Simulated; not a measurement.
Energy profile

The step: CH₆AlNO ([CH3][NH][AlH][OH]) → CH₅N ([CH3][NH2]) + AlHO ([O][AlH]) (still joined by a long Al–N bond); bonds formed: N2–H5; bonds broken: O4–H5; bonds weakened to dative contacts: Al1–N2 (atoms numbered as in the saddle structure below).

Al1  (-0.921, -0.076, 1.474)
N2  (0.516, 0.066, 0.174)
C3  (0.366, -0.245, -1.245)
O4  (-0.945, 1.570, 1.418)
H5  (0.079, 1.132, 0.528)
H6  (-1.509, -1.420, 2.042)
H7  (1.472, -0.071, 0.479)
H8  (1.086, 0.308, -1.854)
H9  (0.489, -1.312, -1.445)
H10  (-0.634, 0.049, -1.571)
(Å)

Electronic energies by CCSD(T) at an estimated basis limit (MP2 extrapolated from triple and quadruple zeta, plus CCSD(T) − MP2 in triple zeta), on PBE0-D4/def2-TZVP structures; CH₆AlNO, closed shell; no counterpoise correction. Basis: def2-TZVPP and def2-QZVPP; cores frozen in the correlated methods. Extrapolation: Hartree–Fock as exp(−7.88 √X), correlation as X^−2.97.

(1) Give the profile in kcal/mol, counted from the start structure. (Judge from chemistry; the value comes from the calculation.)

No T1 diagnostic of these runs exceeds 0.031. The T1 diagnostic is large here, which may signal multireference character or strong orbital relaxation, so CCSD(T) is less sure.

Answers

(1) By the calculation:
```json
{"point": "start structure", "kcal/mol": "0.00"}
{"point": "saddle", "kcal/mol": "51.36"}
{"point": "end structure", "kcal/mol": "43.54"}
{"point": "separated: AlHO (linked as [O][AlH]; Al1, O4, H6; singlet) + CH₅N (linked as [CH3][NH2]; N2, C3, H5, H7, H8, H9, H10; singlet)", "kcal/mol": "76.42"}
```

For scale, one of the runs: CCSD(T)/def2-TZVPP, 219 basis functions, launched by `dft run in.yaml --threads 4 --pin off --events-out ev --progress --plain --max-ram 9574MiB`. Hardware: 4 CPU threads of an Arm Neoverse V1, shared host. Wall time 60 s; peak host memory 3.4 GiB.
